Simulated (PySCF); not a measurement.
C2H11NSi2. Atoms are numbered in the order given.

```xyz
16

Si    -0.8583    -0.0355    -0.6086
C     -1.9113     1.5227    -0.5482
C     -1.2956    -1.2081     0.7946
N      0.8407     0.3682    -0.4512
Si     2.0428    -0.2884     0.6253
H     -1.1194    -0.7146    -1.9189
H     -2.9797     1.2829    -0.6792
H     -1.6285     2.2267    -1.3484
H     -1.7880     2.0406     0.4169
H     -2.3526    -1.5112     0.7228
H     -0.6840    -2.1246     0.7655
H     -1.1467    -0.7280     1.7753
H      1.2078     1.0212    -1.1400
H      2.3006    -1.7460     0.4086
H      3.3141     0.4552     0.3867
H      1.6495    -0.1314     2.0576
```

Geometry optimised at B3LYP-D3(BJ)/def2-SVP. The values are those of a single conformer.

These are ωB97X/def2-TZVP in PySCF values and carry that method's errors.

Atomic charges (e):

```tsv
atom	Mulliken	meta-Löwdin	IAO
Si1	0.47	0.93	1.11
C2	[?]	-0.61	-0.74
C3	[?]	-0.60	-0.73
N4	-0.55	-0.82	-0.97
Si5	0.29	0.64	0.80
H6	[?]	-0.15	-0.18
H7	[?]	0.12	0.15
H8	[?]	0.12	0.15
H9	[?]	0.12	0.15
H10	[?]	0.13	0.16
H11	[?]	0.13	0.15
H12	[?]	0.12	0.15
H13	0.23	0.24	0.27
H14	[?]	-0.13	-0.17
H15	[?]	-0.11	-0.14
H16	[?]	-0.13	-0.16
```

Complete the blanks. (Estimate from the structure and the level; the computed values follow.)


- C2, Mulliken: -0.48
- C3, Mulliken: -0.52
- H6, Mulliken: -0.07
- H7, Mulliken: 0.12
- H8, Mulliken: 0.12
- H9, Mulliken: 0.13
- H10, Mulliken: 0.14
- H11, Mulliken: 0.14
- H12, Mulliken: 0.14
- H14, Mulliken: -0.05
- H15, Mulliken: -0.05
- H16, Mulliken: -0.05

Computed Mayer and Wiberg (Löwdin basis) orders of the bonds:
| bond | Mayer | Wiberg |
|---|---|---|
| Si1–C2 | 0.97 | 1.19 |
| Si1–C3 | 0.97 | 1.18 |
| Si1–N4 | 1.05 | 1.34 |
| N4–Si5 | 1.10 | 1.44 |
| Si1–H6 | 0.97 | 0.89 |
| C2–H7 | 0.95 | 0.90 |
| C2–H8 | 0.96 | 0.91 |
| C2–H9 | 0.95 | 0.91 |
| C3–H10 | 0.96 | 0.90 |
| C3–H11 | 0.96 | 0.90 |
| C3–H12 | 0.95 | 0.90 |
| N4–H13 | 0.90 | 0.89 |
| Si5–H14 | 0.96 | 0.96 |
| Si5–H15 | 0.97 | 0.96 |
| Si5–H16 | 0.95 | 0.96 |
